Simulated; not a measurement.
Results of a calculation; reference values are marked as such.
U78+, configuration [Ne] 3s1 3p2 4p1 (not the ground configuration).

Code: a radial shooting solver on a logarithmic mesh with Libxc functionals. Model: non-relativistic Kohn-Sham, OLYP, spin-polarised, spherical densities, point nucleus; open shells are filled with parallel spins first (spin-orbit coupling, left out, can overturn this in heavy ions); relativity is left out, which matters for an element this heavy.

Energy parts (eV):
| part | energy |
|---|---|
| total | -476076.69 |
| kinetic | 476060.09 |
| electron-nucleus | -981473.21 |
| Hartree | 34157.88 |
| exchange-correlation | -4821.45 |

Orbitals (lengths in bohr, moments of r in powers of bohr):
orbital,occ.,eigenvalue (eV),<r>
1s up,1,-107750.9,0.01643
1s down,1,-107734.3,0.01643
2s up,1,-24348.17,0.06789
2s down,1,-24335.54,0.06784
2p up,3,-23882.38,0.05719
2p down,3,-23865.97,0.05718
3s up,1,-10267.94,0.1577
3p up,2,-10091.90,0.1481
3p down,0,-10028.26,0.1482
4p up,1,-5533.091,0.2778

The highest occupied level is 4p up at -5533.1 eV. The configuration is held as typed, so some empty levels lie below it. The density falls to 0.001 e/bohr^3 at r = 0.65 bohr. Spin moment in Bohr magnetons: 4.

Run time: the calculation behind this needed 0.07 s of wall time on one thread of Arm Neoverse V2. The host was shared with other jobs, which can slow a run.
